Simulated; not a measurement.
Total energies of RuCp(CO)2(eta1-allyl) (C10H10O2Ru) from the program at PBE0-D4/def2-TZVP, gas phase (1 Eh = 27.2114 eV = 2625.5 kJ/mol). The reference geometry is relaxed at PBE-D4/def2-SVP.

```xyz
23

Ru   -0.3755   -0.1005   -0.5150
C    -1.6849    1.1396   -1.9273
C    -0.3791    1.0482   -2.4946
C     0.5476    1.6964   -1.5923
C    -0.2042    2.1933   -0.4812
C    -1.5793    1.8448   -0.6689
H    -2.6098    0.7517   -2.3712
H    -0.1223    0.5793   -3.4522
H     1.6259    1.8176   -1.7494
H     0.2089    2.7260    0.3841
H    -2.4087    2.1000    0.0012
C     0.7975   -1.4686   -0.9511
O     1.5432   -2.3055   -1.2702
C    -1.6461   -1.3167    0.0693
O    -2.4884   -2.0567    0.3942
C     0.4965   -0.0438    1.4688
C     0.6813   -1.3520    2.1388
C     1.8594   -1.9830    2.3287
H    -0.2098    0.5979    2.0346
H     1.4638    0.4858    1.3503
H    -0.2409   -1.8495    2.4947
H     2.8099   -1.5391    1.9860
H     1.9149   -2.9653    2.8227
```

```
                 state                    geometry  energy (Eh)
      charge 0 singlet                   reference   -632.09038
      charge 1 doublet                   reference   -631.80582
      charge 1 doublet  relaxed at PBE-D4/def2-SVP   -631.82779
     charge -1 doublet                   reference   -632.07304
      charge 0 triplet  relaxed at PBE-D4/def2-SVP   -632.02745
free Ru atom (quintet)                           –    -94.79423
 free C atom (triplet)                           –    -37.80537
 free H atom (doublet)                           –     -0.50104
 free O atom (triplet)                           –    -75.01860
```

In the def2 sets Ru takes a core potential; there is no spin–orbit coupling. Single mean-field runs in def2-TZVP are fitted with def2-universal-jkfit.

Q: Work out the vertical ionisation energy to the doublet.

A: E(charge 1 doublet) − E(charge 0 singlet) = -631.80582 − (-632.09038) = 0.28456 Eh = 7.74 eV. For comparison, −ε of the highest occupied level is 6.21 eV at this level, 1.53 eV less.

Q: Work out the vertical electron affinity, to the doublet.

A: E(charge 0 singlet) − E(charge -1 doublet) = -632.09038 − (-632.07304) = -0.01734 Eh = -0.47 eV; negative, so the extra electron isn't bound. The basis lacks diffuse functions, which makes affinities too small.

Q: Give the fundamental gap IE − EA, the Mulliken electronegativity (IE + EA)/2 and the hardness (IE − EA)/2.

A: From the values in Eh: IE − EA = 0.28456 − (-0.01734) = 0.30190 Eh = 8.22 eV; (IE + EA)/2 = 3.64 eV; (IE − EA)/2 = 4.11 eV. The HOMO–LUMO gap of the same run is 5.35 eV, 2.87 eV smaller than the fundamental gap.

Q: How much does the charge 1 doublet relax, and what is the adiabatic ionisation energy?

A: Relaxation: -631.80582 − (-631.82779) = 0.02197 Eh = 0.60 eV. Adiabatic ionisation energy: 0.26259 Eh = 7.15 eV, without zero-point energy. 

Q: Which of the charge 0 states is lowest, and how far above it are the others?

A: The singlet. triplet: -632.02745 − (-632.09038) = 0.06293 Eh = 165.2 kJ/mol. A quintet, which d6 allows, wasn't run and may lie lower. The triplet has fallen apart, so its energy is that of loose fragments and no spin gap. The triplet differs in its bonds from the reference.

Q: What is the binding energy per atom against free atoms?

A: Atoms: 1 × (-94.79423) + 10 × (-37.80537) + 10 × (-0.50104) + 2 × (-75.01860) = -627.89553 Eh. Binding: -627.89553 − (-632.09038) = 4.19485 Eh = 114.15 eV, or 4.96 eV for each of 23 atoms (no zero-point energy, no counterpoise term).

The restricted singlet is unstable towards broken spin symmetry in Hartree–Fock (as tested in another run); at PBE0-D4/def2-TZVP this wasn't settled. At PBE0-D4/def2-TZVP the highest occupied level of the charge -1 doublet lies above zero (up to 1.81 eV). By energy differences it is unbound by 0.47 eV (vertical, to the charge 0 singlet, at PBE0-D4/def2-TZVP) and held by the finite basis.

Run times: 5 timed runs behind this (PBE0-D4/def2-TZVP single point; inputs of 23 atoms) took 2.9 to 6.5 s of wall time each (median 3.4 s), on one NVIDIA H100 GPU, with 2 threads of AMD EPYC 7R13. Launch command: `dft run in.yaml --threads 2 --pin off --events-out ev --progress --plain --max-ram 22528MiB --backend cuda --devices 0, --max-vram 18GiB`. The hosts and some GPUs were shared with other jobs. The program was a development build.
